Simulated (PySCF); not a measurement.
Job file and geometry (Å, from GFN2-xTB) of an NMR shielding run on `[Cl][Al]1[S]C[C@@H](C2CCC2)[S]1`, C$_{6}$H$_{10}$AlClS$_{2}$, GIAO PBE0/pcSseg-1 NMR shielding, non-relativistic, gas phase in PySCF; density fitting, a coarse starting grid and PySCF grid level 2 are the driver's defaults:

```
$ OMP_NUM_THREADS=1 python probes_run.py task.json out

{"job": {"kind": "nmr", "xc": "PBE0", "basis": "pcSseg-1"}, "charge": 0, "multiplicity": 1}
Cl     5.650455     0.672785    -0.099888
Al     3.727307     0.078470    -0.102586
S      2.839338    -1.663625    -1.130637
C      1.244729    -1.470704    -0.229362
C      0.781338    -0.027448    -0.064392
C     -0.561713     0.016204     0.644948
C     -1.768970    -0.514622    -0.152453
C     -2.549472     0.757413     0.209463
C     -1.252969     1.388433     0.738420
S      1.995286     0.992959     0.909977
H      1.343658    -1.953157     0.743606
H      0.507964    -2.017350    -0.819332
H      0.693020     0.446545    -1.046392
H     -0.466303    -0.458040     1.623222
H     -2.191958    -1.454302     0.194900
H     -1.562679    -0.591197    -1.218398
H     -3.024679     1.274206    -0.620748
H     -3.288591     0.591499     0.989472
H     -1.298812     1.825100     1.732422
H     -0.822096     2.117510     0.055934
```

Question: Write the output of this run.

Answer: 
```
coarse grid: 19216 points
cycle   1  E = -1732.7641096633  dE =  1.281e+00  |g| = 4.527e-01  |ddm| = 4.323e+00
cycle   2  E = -1732.7500159341  dE =  1.409e-02  |g| = 5.372e-01  |ddm| = 1.163e+00
cycle   3  E = -1732.8268949518  dE = -7.688e-02  |g| = 5.389e-02  |ddm| = 6.577e-01
cycle   4  E = -1732.8275285219  dE = -6.336e-04  |g| = 2.266e-02  |ddm| = 9.253e-02
cycle   5  E = -1732.8276462351  dE = -1.177e-04  |g| = 5.488e-03  |ddm| = 2.912e-02
cycle   6  E = -1732.8276525350  dE = -6.300e-06  |g| = 2.158e-03  |ddm| = 7.703e-03
final grid: 168096 points
cycle   7  E = -1732.8920466261  dE = -4.603e-05  |g| = 1.205e-02  |ddm| = 3.970e-02
cycle   8  E = -1732.8920111107  dE =  3.552e-05  |g| = 1.660e-02  |ddm| = 2.893e-02
cycle   9  E = -1732.8920822008  dE = -7.109e-05  |g| = 1.496e-03  |ddm| = 1.914e-02
cycle  10  E = -1732.8920827577  dE = -5.569e-07  |g| = 4.110e-04  |ddm| = 2.346e-03
cycle  11  E = -1732.8920827986  dE = -4.089e-08  |g| = 5.978e-05  |ddm| = 3.993e-04
cycle  12  E = -1732.8920827993  dE = -6.971e-10  |g| = 2.706e-05  |ddm| = 9.241e-05
converged SCF energy = -1732.8920827993

GIAO shielding tensors (ppm)
atom      isotropic    diamagn.    paramagn.     s11        s22        s33       span
  0 Cl     950.629    1147.871    -197.243    829.651    984.489   1037.747    208.096
  1 Al     342.211     796.765    -454.554    308.500    335.866    382.266     73.767
  2 S      593.010    1056.532    -463.522    498.337    611.890    668.803    170.466
  3 C      145.755     250.781    -105.026    117.330    154.480    165.454     48.124
  4 C      119.529     251.630    -132.101     86.710    117.153    154.724     68.014
  5 C      144.610     248.533    -103.922    128.354    143.535    161.942     33.588
  6 C      159.974     248.905     -88.931    147.392    150.835    181.694     34.301
  7 C      170.799     252.959     -82.161    161.632    168.596    182.168     20.535
  8 C      158.510     248.516     -90.006    144.718    148.183    182.628     37.910
  9 S      587.396    1058.826    -471.431    503.279    547.581    711.327    208.047
 10 H       29.439      32.282      -2.843     23.218     29.924     35.175     11.957
 11 H       28.777      31.942      -3.165     21.270     30.257     34.804     13.534
 12 H       28.823      34.580      -5.757     26.174     26.897     33.398      7.224
 13 H       29.475      33.783      -4.308     26.191     30.178     32.056      5.865
 14 H       29.574      31.144      -1.570     25.199     27.855     35.668     10.469
 15 H       30.057      32.124      -2.067     25.960     30.557     33.653      7.693
 16 H       29.887      29.676       0.211     25.868     26.672     37.120     11.252
 17 H       29.750      30.058      -0.308     26.410     26.715     36.126      9.716
 18 H       29.428      30.510      -1.083     24.989     28.078     35.216     10.227
 19 H       29.840      31.333      -1.493     25.508     30.877     33.135      7.627
```

Size and cost of the density-fitted run: 248 basis functions, 89 s wall time on 1 thread of an Arm Neoverse V1, shared host; peak memory 1.2 GiB.
